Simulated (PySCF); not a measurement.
Isomers of C5H8N2O, one GFN2-xTB conformer each. Single-point energies are computed at PBE0/pcSseg-1 (PySCF, gas phase, no added dispersion term), electronic only.

Question: Rank them by PBE0/pcSseg-1 energy, lowest first (kcal/mol).
A. `[CH3:1][NH:2][C:3](=[O:4])[C@H:5]([CH3:6])[C:7]#[N:8]` with C1–N2–C3–O4 -2°, N2–C3–C5–C6 84°
B. `[CH3:1][O:2][c:3]1[cH:4][n:5][cH:6][n:7]1[CH3:8]` with C1–O2–C3–C4 -1°
C. `[CH3:1][O:2][CH2:3][c:4]1[cH:5][nH:6][cH:7][n:8]1` with C1–O2–C3–C4 68°, O2–C3–C4–C5 66°
D. `[CH2:1]=[CH:2]/[N:3]=[CH:4]/[CH2:5][C:6]([NH2:7])=[O:8]` with C1–C2–N3–C4 -179°, N3–C4–C5–C6 -57°, C4–C5–C6–N7 53°, C5–C6–N7–H -16° and -174°

Answer: A (0.0), D (12.9), C (13.3), B (15.3).

As drawn, the lowest has a C=O bond, a C≡N group and an N–H bond, which the highest lacks; the highest has an aromatic ring, which the lowest lacks. Neighbours under 2.5 kcal/mol apart (C=C/N=C/CC(N)=O and COCc1c[nH]cn1; COCc1c[nH]cn1 and COc1cncn1C) can change places with a better method, another conformer or zero-point energy. GFN2-xTB itself gives, in the same order: 22.6, 33.6, 9.9, 0.0. GFN2-xTB puts COc1cncn1C lowest instead; measured from each level's own lowest isomer, the values differ by up to 22.6 kcal/mol (CNC(=O)[C@H](C)C#N: 22.6 against 0.0).

Question: Which frontier levels, dipoles and rotational constants go with these structures?

Answer: 
```tsv
SMILES	HOMO (eV, PBE0/pcSseg-1)	LUMO (eV)	dipole (D)	A, B, C (MHz)
CNC(=O)[C@H](C)C#N	-7.83	0.11	2.59	2887, 1569, 1241
C=C/N=C/CC(N)=O	-7.04	-1.57	3.77	5268, 1048, 917.6
COCc1c[nH]cn1	-6.64	0.56	3.77	4879, 1347, 1275
COc1cncn1C	-5.93	1.06	3.57	3425, 1997, 1282
```

Time and hardware: 4 timed runs behind this (PBE0/pcSseg-1 NMR shielding; inputs of 16 atoms) took 22 to 35 s of wall time each, on one thread of various AMD EPYC, Arm Neoverse and Intel Xeon processors. The hosts were shared with other jobs.
